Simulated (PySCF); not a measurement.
Computed with delta-SCF UKS SCAN, pcX-2 on the ionised atom, pcseg-1 elsewhere, spin-free X2C in PySCF 2.14.0. Geometries: PBE0-D3(BJ)/def2-SVP; isolated species, one conformer each. Values against the vacuum level. Spin–orbit and ligand-field terms were added within each 2p shell after the spin-free SCF.

Question: Order these sites by rising C 1s binding energy.
A. Carbon in `CN(C)[SiH2][O][GeH3]`
B. C2 in `[CH3:1]/[C:2]([Cl:3])=[CH:4]\[O-:5]`
C. C8 in `[CH3:1][CH2:2][Si:3]([CH3:4])([CH3:5])[O:6][SiH:7]1[CH2:8][CH2:9]1`
D. Carbon in `[GeH3][CH2][GeH3]`

Answer: B (285.08 eV), C (289.70 eV), D (290.09 eV), A (291.53 eV).

From the lowest up, the atoms are bonded to: Cl, C (double bond) and C in a species of charge -1 (285.08); C, 2 H and Si (289.70); 2 H and 2 Ge (290.09); N and 3 H (291.53).

Question: Rank by computed Si 1s binding energy, lowest first.
A. Silicon in `CN(C)[SiH2][O][GeH3]`
B. Si7 in `[CH3:1][CH2:2][Si:3]([CH3:4])([CH3:5])[O:6][SiH:7]1[CH2:8][CH2:9]1`
C. Si2 in `[SiH3:1][SiH2:2][Cl:3]`

Answer: B (1846.66 eV), A (1846.98 eV), C (1847.48 eV).

The highest is bonded to Cl, 2 H and Si, the lowest to O, 2 C and H; the range is 0.82 eV.

Question: Order these sites by rising Si 2p3/2 binding energy.
A. Si3 in `[CH3:1][CH2:2][Si:3]([CH3:4])([CH3:5])[O:6][SiH:7]1[CH2:8][CH2:9]1`
B. Silicon in `CN(C)[SiH2][O][GeH3]`
C. Si2 in `[SiH3:1][SiH2:2][Cl:3]`

Answer: A (106.47 eV), B (106.95 eV), C (107.67 eV).

From the lowest up, the atoms are bonded to: O and 3 C (106.47); O, N and 2 H (106.95); Cl, 2 H and Si (107.67).

The basis sets have no added diffuse functions, a weakness for anions.

Cost: 5 timed runs behind this (inputs of 8 to 25 atoms) took 12 s to 1.7 min of wall time each (median 40 s), on one thread of Arm Neoverse N1 (where recorded). Some hosts were shared with other jobs, which can slow a run.
